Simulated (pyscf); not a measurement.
Single points on ωB97X-D3(BJ)/def2-SVP structures (PySCF, gas phase). Singlets are restricted, triplets unrestricted.

Singlet (Å):
```xyz
11

Si     0.4007    -0.2935     2.9475
S      1.8543     0.7003     1.7257
Sn     0.9494     0.7794    -0.5212
S     -1.1517    -0.3555    -0.0379
Si    -1.9787    -0.3164    -2.0069
H      0.9829    -0.3251     4.3184
H      0.1646    -1.6862     2.4819
H     -0.8837     0.4559     2.9767
H     -1.0233     0.3714    -2.9289
H     -2.2093    -1.7020    -2.4996
H     -3.2698     0.4243    -2.0112
```

Triplet (Å):
```xyz
11

Si     1.2879     0.0685    -0.8464
S      0.1019    -0.1857     0.9318
Sn    -1.4794    -2.1206     0.1998
S     -2.0402     0.2304    -0.7694
Si    -2.9366     1.1772     0.9433
H      1.3153     1.5085    -1.2167
H      2.6715    -0.3856    -0.5299
H      0.7326    -0.7512    -1.9553
H     -2.2977     2.5017     1.1634
H     -2.7874     0.3131     2.1438
H     -4.3828     1.3715     0.6407
```

Task: For these two minima of H₃Si–S–Sn:–S–SiH₃, which spin state lies lower at ωB97X-D3(BJ)/def2-TZVP, and by how much (electronic energies)?

Result: The singlet, by 221.8 kJ/mol. Zero-point energy shifts E(triplet) − E(singlet) by -0.9 kJ/mol. The 7 functionals that were run give +197.2 (r²SCAN) to +221.8 kJ/mol (ωB97X-D3(BJ)/def2-TZVP). Other isomers of H₃Si–S–Sn:–S–SiH₃ [singlet] were not searched in full and may lie lower. 

E(triplet) − E(singlet) by level (kJ/mol):

| level | gap |
|---|---|
| ωB97X-D3(BJ)/def2-TZVP | +221.8 |
| PBE/def2-TZVP | +199.0 |
| r²SCAN/def2-TZVP | +197.2 |
| B3LYP-D3(BJ)/def2-TZVP | +199.7 |
| PBE0-D3(BJ)/def2-TZVP | +199.6 |
| M06-2X/def2-TZVP | +199.7 |
| ωB97M-D3(BJ)/def2-TZVP | +214.6 |
| HF/def2-TZVP | +191.4 |

The triplet is the lowest one reached from the SCF start used. Elements past Kr carry the def2 core potentials, without spin-orbit coupling.
